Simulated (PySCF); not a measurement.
Tert-butylamine, SMILES CC(C)(C)N (GFN2-xTB optimised geometry):

```
16

C     -0.671    -0.844     1.245
C     -0.152    -0.104     0.000
C     -0.673     1.334     0.000
C      1.378    -0.104     0.000
N     -0.591    -0.731    -1.243
H     -0.326    -0.355     2.152
H     -0.314    -1.874     1.252
H     -1.760    -0.857     1.254
H     -0.339     1.843    -0.900
H     -0.306     1.874     0.869
H     -1.760     1.346     0.018
H      1.743     0.379    -0.902
H      1.759    -1.123     0.022
H      1.760     0.427     0.867
H     -0.262    -1.689    -1.291
H     -1.604    -0.748    -1.291
```

Level of theory: PBE0/def2-TZVP (PySCF).

Task: What are the frontier orbital energies and the dipole moment?

Result: HOMO-2 -9.37 eV, HOMO-1 -9.15 eV, HOMO -6.77 eV, LUMO 0.86 eV, LUMO+1 2.36 eV; dipole moment 1.15 D.

On the same geometry PBE/def2-TZVP run with PySCF gives HOMO-2 -7.96 eV, HOMO-1 -7.79 eV, HOMO -5.29 eV, LUMO 0.07 eV, LUMO+1 1.52 eV; dipole moment 1.10 D.

Meta-Löwdin charges at PBE0/def2-TZVP: C1 -0.36, C2 0.17, C3 -0.35, C4 -0.35, N5 -0.52, H6 0.11, H7 0.11, H8 0.11, H9 0.12, H10 0.11, H11 0.11, H12 0.12, H13 0.11, H14 0.11, H15 0.21, H16 0.21.
